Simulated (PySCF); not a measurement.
**Electron correlation in Cu²⁺ (copper, charge +2)**

[Ar] 3d9, 2D determinant. All numbers are calculated (PySCF 2.14, a scalar-relativistic core potential, in aug-cc-pV5Z-PP with ECP10MDF). Frozen: 3s2 3p6; 9 electrons correlated.

```tsv
level	correlation energy (mhartree)
CCSD	-363.91
(T)	-9.88
CCSD(T)	-373.79
```

Diagnostics: T1 = 0.0060, D1 = 0.0092, largest double amplitude 0.013.

Problem. Is a single reference adequate?

Solution. Yes: T1 lies below 0.03 and no double amplitude reaches 0.07.

Cost: the PySCF run behind this needed 6.3 min of wall time on 8 threads of Arm Neoverse N1. The host was shared, so the time is rough. Work shared with other runs, such as the integrals, isn't counted.
